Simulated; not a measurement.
All-electron atom: the radon ion Rn4+ in [Hg] 6p2.

Calculated with a radial shooting solver on a logarithmic mesh with Libxc functionals: scalar-relativistic Kohn-Sham, r2SCAN, spin-polarised, spherical densities, finite nucleus; open shells are filled with parallel spins first (spin-orbit coupling, left out, can overturn this in heavy ions); meta-GGA in the generalised Kohn-Sham scheme; Fermi nuclear charge, rms radius 5.6915 fm.

Energy parts (hartree):
| part | energy |
|---|---|
| total | -23546.5021 |
| kinetic | 26983.7736 |
| electron-nucleus | -58928.9962 |
| Hartree | 8817.4253 |
| exchange-correlation | -418.7048 |

Orbitals (lengths in bohr, moments of r in powers of bohr; r(90%) holds 90 % of the orbital's charge):
| orbital | occ. | eigenvalue (hartree) | <1/r> | r(90%) |
|---|---|---|---|---|
| 1s up | 1 | -3627.652 | 109.2 | 0.0277 |
| 1s down | 1 | -3627.648 | 109.2 | 0.0277 |
| 2s up | 1 | -663.1394 | 25.72 | 0.0985 |
| 2s down | 1 | -663.1390 | 25.72 | 0.0985 |
| 2p up | 3 | -562.6375 | 22.18 | 0.0948 |
| 2p down | 3 | -562.6356 | 22.18 | 0.0948 |
| 3s up | 1 | -164.3402 | 9.532 | 0.239 |
| 3s down | 1 | -164.3391 | 9.532 | 0.239 |
| 3p up | 3 | -135.8075 | 8.514 | 0.248 |
| 3p down | 3 | -135.8059 | 8.514 | 0.248 |
| 3d up | 5 | -108.3660 | 7.947 | 0.233 |
| 3d down | 5 | -108.3644 | 7.947 | 0.233 |
| 4s up | 1 | -40.69548 | 4.122 | 0.510 |
| 4s down | 1 | -40.69239 | 4.122 | 0.510 |
| 4p up | 3 | -31.31557 | 3.683 | 0.551 |
| 4p down | 3 | -31.31246 | 3.683 | 0.551 |
| 4d up | 5 | -20.94445 | 3.318 | 0.591 |
| 4d down | 5 | -20.94087 | 3.319 | 0.591 |
| 4f up | 7 | -9.66157 | 2.950 | 0.638 |
| 4f down | 7 | -9.65752 | 2.950 | 0.638 |
| 5s up | 1 | -9.14216 | 1.784 | 1.09 |
| 5s down | 1 | -9.13281 | 1.782 | 1.09 |
| 5p up | 3 | -6.40422 | 1.542 | 1.25 |
| 5p down | 3 | -6.39790 | 1.541 | 1.25 |
| 5d up | 5 | -3.33150 | 1.229 | 1.58 |
| 5d down | 5 | -3.31895 | 1.235 | 1.56 |
| 6s up | 1 | -2.33197 | 0.7364 | 2.49 |
| 6s down | 1 | -2.23777 | 0.7545 | 2.45 |
| 6p up | 2 | -1.68914 | 0.6137 | 2.95 |
| 6p down | 0 | -1.57256 | 0.6224 | 2.93 |

The highest occupied level is 6p up at -45.964 eV. The electron density at the nucleus is 4.092e+06 e/bohr^3 (large components only). Summed over all electrons, <r^2> = 42.17 bohr^2, which gives a Langevin (diamagnetic) susceptibility term of -33.4 x 10^-6 cm^3/mol. For comparison, the ionisation energy in NIST's Atomic Spectra Database is 53 eV (theoretical). In exact Kohn-Sham theory the highest level is minus the ionisation energy, but local and semilocal functionals leave it too shallow, through self-interaction and a potential that decays too fast; potentials with the right tail come closer. The density falls to 0.001 e/bohr^3 at r = 3.54 bohr.

Cost: the run behind this took 0.39 s on one thread (processor not recorded).
